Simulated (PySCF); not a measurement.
Computed spin Hamiltonian

C7H8FO (doublet state).
Z-matrix (Å and degrees, GFN2-xTB geometry), rows numbered from 1:
```
C 
C   1  1.3314
C   2  1.4502  1  126.18
C   3  1.4479  2  123.19  1    27.11
C   4  1.3325  3  125.93  2    23.45
C   3  1.3725  2  119.25  1  -153.46
O   6  1.3337  3  121.61  2     0.66
C   7  1.3191  6  124.07  3  -170.54
F   8  1.3566  7  117.47  6   -17.51
H   1  1.0761  2  122.31  3     0.38
H   1  1.0766  2  121.11  3   178.62
H   2  1.0832  1  119.15  3  -176.01
H   4  1.0833  3  115.05  2  -160.16
H   5  1.0760  4  121.19  3   178.53
H   5  1.0756  4  122.14  3     0.33
H   6  1.0836  3  121.00  2  -179.57
H   8  1.0778  7  116.37  6  -157.41
```

The hyperfine couplings belong to this conformer and change with its torsions.

The species is `C=CC(C=C)=CO[CH]F` [radical].

Level of theory: UKS B3LYP, pcH-1 on C F H O, non-relativistic, mean-field spin-orbit, GIAO (PySCF 2.14.0). Geometry: GFN2-xTB, one conformer, isolated molecule. A GFN2-xTB geometry isn't a minimum of the functional, and hyperfine couplings can be far from their values at a DFT geometry. The frame is twisted about the C2–C3 bond at this geometry (dihedral H12–C2–C3–C6 = 23°); couplings at other torsion angles weren't computed. Stability of the SCF solution: not tested.

```
g1, g2, g3                      : 2.00203, 2.00356, 2.00443
g_iso                           : 2.00334
Form of g                       : rhombic: the two nearest values differ by 36 % of g3 − g1
⟨S²⟩                            : 0.7650 (exact 0.7500)
α and β electrons               : 34, 33
HOMO–LUMO gap, α and β orbitals : 3.95, 4.18 eV
Total energy                    : -446.51774 Eh
```

Isotropic coupling and dipolar principal values T1 to T3, in mT (MHz turned into mT with g_iso):

| atom | isotope | a_iso | T1 | T2 | T3 | Mulliken spin population |
| --- | --- | --- | --- | --- | --- | --- |
| C1 | 13C | 0.24 | -0.19 | -0.19 | 0.38 | 0.07 |
| C2 | 13C | -0.31 | -0.18 | 0.07 | 0.11 | -0.04 |
| C3 | 13C | 0.54 | -0.43 | -0.40 | 0.83 | 0.15 |
| C4 | 13C | -0.36 | -0.22 | 0.09 | 0.13 | -0.05 |
| C5 | 13C | 0.29 | -0.25 | -0.24 | 0.49 | 0.09 |
| C6 | 13C | -0.58 | -0.65 | 0.25 | 0.40 | -0.11 |
| O7 | 17O | -0.72 | -1.54 | 0.72 | 0.82 | 0.07 |
| C8 | 13C | 10.00 | -2.62 | -2.58 | 5.20 | 0.79 |
| F9 | 19F | 7.13 | -7.62 | -6.58 | 14.20 | 0.05 |
| H10 | 1H | -0.16 | -0.07 | -0.02 | 0.09 | 0.00 |
| H11 | 1H | -0.17 | -0.09 | -0.01 | 0.10 | 0.00 |
| H12 | 1H | 0.20 | -0.07 | -0.06 | 0.13 | 0.00 |
| H13 | 1H | 0.19 | -0.04 | -0.03 | 0.07 | 0.00 |
| H14 | 1H | -0.21 | -0.13 | -0.01 | 0.13 | 0.00 |
| H15 | 1H | -0.20 | -0.08 | -0.02 | 0.10 | 0.00 |
| H16 | 1H | 0.23 | -0.18 | -0.14 | 0.32 | 0.01 |
| H17 | 1H | 0.49 | -1.09 | -0.16 | 1.25 | -0.01 |

The largest Mulliken spin populations are on C8 (+0.79), C3 (+0.15), C6 (-0.11) and C5 (+0.09). The angles at C8 add up to 347.6°, so it is slightly pyramidal.

Axes: g2 points within 6° of the C6–H16 bond.

Under fast tumbling the dipolar parts average out, and these isotropic splittings remain (the largest six): 1 × 19F (F9, I = 1/2, 2 lines) with 7.13 mT, 1 × 1H (H17, I = 1/2, 2 lines) with 0.49 mT, 1 × 1H (H16, I = 1/2, 2 lines) with 0.23 mT, 1 × 1H (H14, I = 1/2, 2 lines) with 0.21 mT, 1 × 1H (H15, I = 1/2, 2 lines) with 0.20 mT and 1 × 1H (H12, I = 1/2, 2 lines) with 0.20 mT.

The 13C coupling of C8 (280.3 MHz) shows only in satellite lines or after enrichment, since that isotope makes up about 1.07 % of natural carbon.

The 17O coupling of O7 (-20.2 MHz) shows only in satellite lines or after enrichment, since that isotope makes up about 0.038 % of natural oxygen.

The run took 86 s wall (grids of density and orbitals included) on Arm Neoverse V2, one thread, shared host, and the process peaked at 0.96 GiB of memory.
